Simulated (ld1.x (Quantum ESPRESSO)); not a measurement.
Building the PAW potential for californium (BLYP, scalar-relativistic).

* Element: Cf (Z = 98)
* Generator: ld1.x (Quantum ESPRESSO) 7.5
* Type: PAW
* Functional: BLYP
* Relativity: scalar-relativistic
* Frozen core: [Xe] 4f14 5d10
* Valence charge: 20
* Reference configuration: 5f10 6s2 6p6 6d0 7s2 7p0
* Partial waves: 6s (bound): rcut 1.65, rcutus 1.85 bohr; 7s (bound): rcut 1.65, rcutus 1.85 bohr; 6p (bound): rcut 2.40, rcutus 3.05 bohr; 7p (bound, empty): rcut 2.40, rcutus 3.05 bohr; 6d (bound, empty): rcut 3.55, rcutus 4.55 bohr; 6d channel at 1.15 Ry: rcut 3.55, rcutus 4.55 bohr; 5f (bound): rcut 0.90, rcutus 1.20 bohr; 5f channel at 1.7 Ry: rcut 0.90, rcutus 1.20 bohr
* Local potential: all-electron potential smoothed inside 2.10 bohr (lloc = -1)
* Core correction: a·sin(br)/r model core, default radius (core density twice the valence density)
* Augmentation charge: PSQ, inside the norm-conserving radii

All-electron outer shells of the reference configuration (BLYP, scalar-relativistic, ld1.x):

```
shell  level (eV)  outermost node (bohr)  outermost maximum (bohr)
   5p     -261.97                   0.37                      0.63
   5d     -126.18                   0.39                      0.71
   6s      -56.10                   0.69                      1.18
   6p      -23.93                   0.79                      1.44
   7s       -3.89                   1.56                      3.25
   5f       -3.82                   0.38                      0.87
   7p       -0.79                   2.06                      5.22
   6d       -0.66                   0.95                      2.47
```

(1) Does this generation succeed?

## Answers

(1) No. ld1.x (Quantum ESPRESSO) 7.5 stopped with "new_paw_hamiltonian: negative rho": the spherical valence density built from the smooth waves and the augmentation charge turned negative at some radius.

The run behind this lasted 0.87 s of wall time on one thread (processor not recorded).
